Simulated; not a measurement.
Reactions of `C[SiH2]SS`.

Program: an electronic-structure code. Geometries: PBE0-D4/def2-TZVP. ΔE: electronic, gas phase. CBS: MP2 limit from def2 TZ/QZ plus the TZ coupled-cluster correction, frozen cores. This one scheme is used for every species, atoms too. Open shells (•) are unrestricted, without spin–orbit coupling. Spin–orbit coupling would lower the free atoms: a little for C, S, Si. def2 core potentials past Kr. Bonds to Ga, Sb are less sure, by a few kJ/mol each and by 10 to 20 or more in all where they break to atoms, as the def2 sets lack core-valence functions. Scalar relativity is left out up to krypton. Each species was taken in one conformer, which may not be the lowest.

Question: Order these by ΔE at CCSD(T)/CBS, lowest first. (Best estimate.)
A. `C[SiH2]SS` + `OC(F)(F)F` → `C[SiH2]OC(F)(F)F` + `SS`
B. `C[SiH2]SS` → C• + 6 H• + 2 S• + Si•
C. `C[SiH2]SS` → `[SH]`• + `C[SiH2][S]`•
D. `C[SiH2]SS` + `[CH3][SbH][SH]` → `C[SiH2][SbH][SH]` + `CSS`
E. `C[SiH2]SS` + `[F][Ga]([F])[Cl]` → `SS[SiH2]Cl` + `[CH3][Ga]([F])[F]`
F. `C[SiH2]SS` + NH₃ → `N[SiH2]SS` + CH₄
G. `C[SiH2]SS` → `[SiH3]SCS`

Answer: F (-0.61 eV), A (-0.32 eV), E (-0.08 eV), D (+0.53 eV), G (+0.73 eV), C (+2.91 eV), B (+33.52 eV).

Largest T1 diagnostic: 0.014, for `[CH3][Ga]([F])[F]`.

Wall-clock times of runs on species here: PBE0-D4/def2-TZVP vibrational analysis (15 runs), 1.7 s to 3.6 min each. They ran on 2 to 4 threads of various AMD EPYC, Arm Neoverse and Intel Xeon processors (where recorded). Some shared hosts; development build.
